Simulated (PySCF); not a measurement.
Polarisability and C₆ of Rn⁺ (radon, charge +1)

[Xe] 4f14 5d10 6s2 6p5, 2P determinant. Computed with PySCF 2.14 in aug-cc-pVQZ-PP with ECP60MDF, with a scalar-relativistic core potential. Coupled (time-dependent) response in atomic units; α is the mean over directions.

```
method  mean α (bohr³)         α xx, yy, zz  C₆ (like pair)  S(−4)
   UHF           21.60  20.46, 22.17, 22.17           216.8  70.25
   PBE           22.58  21.17, 23.28, 23.28           228.3  80.93
  PBE0           22.08  20.77, 22.73, 22.73           222.4  75.43
```

S(−4) is the Cauchy moment in α(ω) = α(0) + S(−4) ω² + …

Spin-orbit coupling is absent.

α(iu) at PBE0:

| u (hartree) | α(iu) (bohr³) |
| --- | --- |
| 0 | 22.08 |
| 0.0500 | 21.89 |
| 0.100 | 21.35 |
| 0.200 | 19.49 |
| 0.300 | 17.12 |
| 0.500 | 12.62 |
| 0.750 | 8.692 |
| 1.00 | 6.284 |
| 1.50 | 3.777 |
| 2.00 | 2.579 |
| 3.00 | 1.468 |
| 5.00 | 0.6721 |

For an ion, C₆ is the dispersion term alone; charge-induced terms of lower order in 1/R come first.

The components differ because the open shell of this determinant is not spherical; for a pure term their mean is the scalar polarisability.

Energies and moments cover only the electrons outside the core potential. Spin-orbit coupling, absent here, splits the open shell strongly.
